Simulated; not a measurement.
All-electron atom: Dy V in [Xe] 4f7 5d1 (not the ground configuration).

Calculated with a radial shooting solver on a logarithmic mesh with Libxc functionals: scalar-relativistic Kohn-Sham, PBEsol, spin-polarised, spherical densities, finite nucleus; open shells are filled with parallel spins first (spin-orbit coupling, left out, can overturn this in heavy ions); Fermi nuclear charge, rms radius 5.2218 fm.

Energy parts (eV):
| part | energy |
|---|---|
| total | -330580.34 |
| kinetic | 356580.94 |
| electron-nucleus | -805266.85 |
| Hartree | 125099.30 |
| exchange-correlation | -6993.73 |

Orbitals (lengths in bohr, moments of r in powers of bohr; <r^-3> diverges for s and p1/2):
orbital,occ.,eigenvalue (eV),<r^-3>,<r^2>
1s up,1,-53690.27,-,0.0006098
1s down,1,-53690.27,-,0.0006098
2s up,1,-8994.514,-,0.009528
2s down,1,-8994.354,-,0.009528
2p up,3,-7989.604,12800,0.007712
2p down,3,-7989.485,12800,0.007711
3s up,1,-2055.416,-,0.06299
3s down,1,-2052.065,-,0.06286
3p up,3,-1746.861,2717,0.06327
3p down,3,-1743.522,2725,0.06312
3d up,5,-1349.061,363.6,0.05297
3d down,5,-1346.469,364.7,0.05280
4s up,1,-460.4196,-,0.3142
4s down,1,-453.3353,-,0.3145
4p up,3,-358.1911,620.7,0.3538
4p down,3,-351.2217,618.5,0.3545
4d up,5,-218.8148,70.51,0.4178
4d down,5,-211.9777,70.06,0.4202
4f up,7,-65.7225,10.96,0.6539
4f down,0,-59.2933,10.67,0.6930
5s up,1,-100.9867,-,1.670
5s down,1,-97.3922,-,1.710
5p up,3,-74.0854,100.9,2.165
5p down,3,-71.1491,96.17,2.228
5d up,1,-40.7410,7.506,3.784
5d down,0,-38.7656,7.007,3.956

The highest occupied level is 5d up at -40.741 eV. The configuration is held as typed, so some empty levels lie below it. The density falls to 0.001 e/bohr^3 at r = 3.19 bohr. Summed over all electrons, <r^2> = 32.97 bohr^2, which gives a Langevin (diamagnetic) susceptibility term of -26.1 x 10^-6 cm^3/mol. Spin moment in Bohr magnetons: 8.

Run time: the run behind this took 0.33 s (wall time) on one thread (processor not recorded).
